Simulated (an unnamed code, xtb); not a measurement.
PBE against PBE0 for SbF2Cl, multiplicity 1. Each level is taken at its own relaxed geometries (xtb for GFN2-xTB; the unnamed code for the rest; where no basis is named, def2-TZVP with def2 ECPs; correlated levels with the program's default frozen cores; DFT functionals carry a dispersion term only where D3 is named).

The structure compared is the lowest at PBE0 among those that both levels reach and that pass the checks made (modes over 15 cm⁻¹, clear bonding, no singlet with degenerate open orbitals and, where defined, T1 under 0.022 for singlets or 0.03 for open shells and <S²> within 0.1 of the pure value). Its geometry at PBE0:

```xyz
4

Sb    -0.2159    -0.6973    -0.1604
Cl    -0.7157     0.5160     1.7540
F     -0.6963     0.6544    -1.3945
F      1.6280    -0.2735    -0.1991
```
Charge 0, spin multiplicity 1.

```tsv
quantity	GFN2-xTB	PBE	PBE0	MP2	PBE − PBE0
Cs saddle (planar T-shaped, F at the apex, trans Cl/F; mode mainly on the F trans to Cl) above the Cs minimum (kcal/mol)	-	31.1	36.2	-	-5.1
C2v saddle (planar T-shaped, Cl at the apex, trans F/F; mode on F atoms) above the Cs minimum (kcal/mol)	-	32.5	38.1	-	-5.6
mean Cl–Sb bond (Å)	2.314	2.350	2.321	2.309	+0.029
mean F–Sb bond (Å)	1.985	1.924	1.892	1.888	+0.031
highest mode (cm⁻¹)	400	605	649	660	-44
harmonic zero-point energy (kcal/mol)	2.17	2.96	3.18	3.26	-0.22
```

A dash: that level gave no like point that passes the checks.

Energy differences are electronic, without zero-point terms. The ab initio and DFT runs are restricted. MP2 started from a stationary point reached with PBE0/def2-TZVP with def2 ECPs. Only some starts were tried; other isomers or loose complexes may lie lower. Modes are matched by rank, not by symmetry. 

PBE0 is itself an approximate functional, so these are differences between two approximations. Differences are taken before rounding.
Bonds are judged by distance (1.2 times the sum of covalent radii, 1.32 for bridging hydrogen, 1.5 where pieces are held stiffly; atoms across a flat four-ring of two O, N, S or halogen bridges, and doubly bridged s-block atoms, are not joined).
